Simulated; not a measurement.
Mulliken charges of CH5NO2Si, SMILES `N[Si]1(O)CO1` from ωB97M-V/def2-TZVPP (PBE0-D4/def2-TZVP geometry).

| atom | x (Å) | y (Å) | z (Å) | charge (e) |
| --- | --- | --- | --- | --- |
| N1 | -0.159 | 1.390 | 1.033 | -0.384 |
| Si2 | -0.182 | -0.072 | 0.208 | 0.742 |
| O3 | -0.532 | -1.186 | 1.344 | -0.385 |
| C4 | 0.628 | -0.468 | -1.347 | -0.239 |
| O5 | -0.848 | -0.112 | -1.284 | -0.400 |
| H6 | -0.146 | 1.445 | 2.035 | 0.132 |
| H7 | -0.164 | 2.282 | 0.572 | 0.129 |
| H8 | -0.482 | -2.106 | 1.081 | 0.183 |
| H9 | 0.781 | -1.484 | -1.708 | 0.109 |
| H10 | 1.188 | 0.259 | -1.932 | 0.113 |

Q: By hand: the dipole of these point charges (1 e Å = 4.8032 D).

A: Σ q r = (0.411, -0.007, 0.211) e Å, of length 0.462 e Å = 2.22 D.

Q: How does the dipole of the full density compare? (Estimate.)

A: The calculation gave: (0.302, 0.019, 0.292) e Å, 2.02 D; the point charges give 1.10 times that, at 17° from its direction.

Point charges leave out the atoms' own dipoles, such as those of lone pairs, and Mulliken's split depends on the basis, so the close match here is no proof of good charges.

Wall-clock times of runs on this molecule (10 atoms): PBE0-D4/def2-TZVPP single point, 2.2 s; B97M-V/def2-TZVPP single point, 5 s; PBE0-D4/def2-TZVP relaxation, 56 s; PBE0-D4/def2-TZVP vibrational analysis, 1.9 min. They ran on 4 threads of Intel Xeon Platinum 8375C. The hosts were shared, so the times are rough. The program was a development build.
